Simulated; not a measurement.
Reactions of CH$_{7}$AlSi$_{2}$ (`[SiH3][CH]1[AlH][SiH2]1`).

Calculated with an electronic-structure code (gas phase, PBE0-D4/def2-TZVP geometries, no zero-point term in ΔE). CCSD(T)/CBS is the MP2 limit (def2-TZVPP, def2-QZVPP) plus CCSD(T) − MP2 in def2-TZVPP, frozen cores. This one scheme is used for every species. Functionals use def2-TZVPP. Elements past krypton have def2 core potentials. For Cd, Ga outer-core shells are correlated without core-valence functions, which leaves a few kJ/mol of doubt a bond. Scalar relativity is left out up to krypton. Each species was taken in one conformer, which may not be the lowest. Close contacts that the SMILES don't draw, and that count in the energies: H···Al 1.90 Å in `[SiH3][CH]1[AlH][SiH2]1`.

```json
{"reaction": "`[SiH3][CH]1[AlH][SiH2]1` + `OCCO` → `OCCO[SiH3]` + `[CH2]1[AlH][SiH2]1`", "CCSD/CBS(def2) (eV)": "-0.42", "ωB97X-V (eV)": "-0.38", "PBE-D4 (eV)": "-0.16", "B2PLYP (eV)": "-0.48"}
{"reaction": "`[SiH3][CH]1[AlH][SiH2]1` + `[NH2][AlH2]` → `[AlH2][NH][SiH3]` + `[CH2]1[AlH][SiH2]1`", "CCSD/CBS(def2) (eV)": "-0.03", "ωB97X-V (eV)": "0.00", "PBE-D4 (eV)": "0.17", "B2PLYP (eV)": "-0.07"}
{"reaction": "`[SiH3][CH]1[AlH][SiH2]1` + `[CH3][Al]1[CH2][SiH2]1` → `[SiH3][Al]1[CH2][SiH2]1` + `C[CH]1[AlH][SiH2]1`", "CCSD/CBS(def2) (eV)": "0.98", "ωB97X-V (eV)": "0.97", "PBE-D4 (eV)": "0.91", "B2PLYP (eV)": "0.93"}
{"reaction": "`[SiH3][CH]1[AlH][SiH2]1` + `[OH][Cd][Cl]` → `[SiH3][O][Cd][Cl]` + `[CH2]1[AlH][SiH2]1`", "CCSD/CBS(def2) (eV)": "-0.59", "ωB97X-V (eV)": "-0.57", "PBE-D4 (eV)": "-0.29", "B2PLYP (eV)": "-0.66"}
{"reaction": "`[SiH3][CH]1[AlH][SiH2]1` + `[OH][Cd][F]` → `[F][Cd][O][SiH3]` + `[CH2]1[AlH][SiH2]1`", "CCSD/CBS(def2) (eV)": "-0.58", "ωB97X-V (eV)": "-0.56", "PBE-D4 (eV)": "-0.28", "B2PLYP (eV)": "-0.65"}
{"reaction": "`[SiH3][CH]1[AlH][SiH2]1` + `[CH3][Al]([F])[F]` → `[F][Al]([F])[SiH3]` + `C[CH]1[AlH][SiH2]1`", "CCSD/CBS(def2) (eV)": "1.08", "ωB97X-V (eV)": "1.05", "PBE-D4 (eV)": "1.02", "B2PLYP (eV)": "1.03"}
{"reaction": "`[SiH3][CH]1[AlH][SiH2]1` + `[OH][Al]([Cl])[Cl]` → `[SiH3][O][Al]([Cl])[Cl]` + `[CH2]1[AlH][SiH2]1`", "CCSD/CBS(def2) (eV)": "-0.62", "ωB97X-V (eV)": "-0.57", "PBE-D4 (eV)": "-0.32", "B2PLYP (eV)": "-0.68"}
{"reaction": "`[SiH3][CH]1[AlH][SiH2]1` + `CN[SiH3]` → `[SiH3]N[SiH3]` + `C[CH]1[AlH][SiH2]1`", "CCSD/CBS(def2) (eV)": "-0.34", "ωB97X-V (eV)": "-0.28", "PBE-D4 (eV)": "-0.15", "B2PLYP (eV)": "-0.37"}
{"reaction": "`[SiH3][CH]1[AlH][SiH2]1` + `[OH][Ga]([OH])[F]` → `[OH][Ga]([F])[O][SiH3]` + `[CH2]1[AlH][SiH2]1`", "CCSD/CBS(def2) (eV)": "-0.52", "ωB97X-V (eV)": "-0.48", "PBE-D4 (eV)": "-0.23", "B2PLYP (eV)": "-0.58"}
{"reaction": "`[SiH3][CH]1[AlH][SiH2]1` + `COB(F)S` → `FB(S)O[SiH3]` + `C[CH]1[AlH][SiH2]1`", "CCSD/CBS(def2) (eV)": "-0.82", "ωB97X-V (eV)": "-0.73", "PBE-D4 (eV)": "-0.59", "B2PLYP (eV)": "-0.84"}
```

Q: Give the CCSD(T)/CBS values in the same order. (An estimate is asked.)

A: The calculation gave: -0.34, 0.04, 1.01, -0.51, -0.49, 1.12, -0.54, -0.30, -0.44, -0.77 eV.

Largest T1 diagnostic: 0.017, for `[OH][Cd][F]`.

Wall times of runs on species here (4 to 13 atoms): PBE-D4/def2-TZVPP single point (23 runs), 1.4 to 16 s each on 2 to 4 threads; PBE0-D4/def2-TZVPP single point (23 runs), 1.5 to 6.5 s each on 2 to 4 threads; MP2/def2-QZVPP single point (19 runs), 6 to 39 s each on 2 to 4 threads; CCSD(T)/def2-QZVPP single point (4 runs), 17 to 77 s each on 2 threads, plus one NVIDIA H100 GPU for 3 of the runs; CCSD(T)/def2-TZVPP single point (23 runs), 2.5 s to 11 min each on 2 to 4 threads, plus one NVIDIA H100 GPU for 4 of the runs; PBE0-D4/def2-TZVP vibrational analysis (20 runs), 22 s to 4.3 min each on 2 to 4 threads, plus one NVIDIA H100 GPU for one of the runs. They ran on various AMD EPYC, Arm Neoverse and Intel Xeon processors (where recorded). Some hosts and some GPUs were shared with other jobs. The program was a development build.
